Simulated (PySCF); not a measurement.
Compound: C₄H₇NSi.
Cartesian coordinates in Å at the GFN2-xTB level; atoms count from 1:
```xyz
13
C4H7NSi angstrom
C     -1.560    0.205   -0.660
C     -1.112    0.463    0.735
C      0.071    0.141    1.248
Si     1.484   -0.733    0.369
C      1.843    0.169   -1.231
N      2.055    0.719   -2.214
H     -1.823    1.146   -1.144
H     -2.454   -0.420   -0.654
H     -0.789   -0.285   -1.249
H     -1.848    0.963    1.356
H      0.251    0.394    2.286
H      2.712   -0.650    1.163
H      1.165   -2.111   -0.022
```

Computed at PBE0/pcSseg-1 (PySCF, non-relativistic), with Q(14N) = 0.02044 b: N6, 14N (I = 1): χzz = -5.503 MHz, η = 0.010.

Problem. Find the zero-field quadrupole resonance frequencies of 14N at N6.

Solution. From ν± = (3/4)|χ|(1 ± η/3) and ν0 = |χ|η/2: ν+ 4.141 MHz, ν− 4.113 MHz, ν0 0.028 MHz (cyano nitrogen).

In a crystal, neighbours and librations shift these lines. One conformer (not necessarily the lowest) at the GFN2-xTB geometry, without solvent, vibrations or thermal averaging. GFN2-xTB bond lengths can be off by several hundredths of an ångström, more for odd bonds, and the gradients follow them. With so small a basis the couplings can be 20 % off.

Cost: the PBE0/pcSseg-1 NMR shielding run behind this (13 atoms in its input) took 28 s of wall time on one thread of Arm Neoverse N1, with a peak memory of 0.7 GiB. The host was shared with other jobs, which can slow a run.
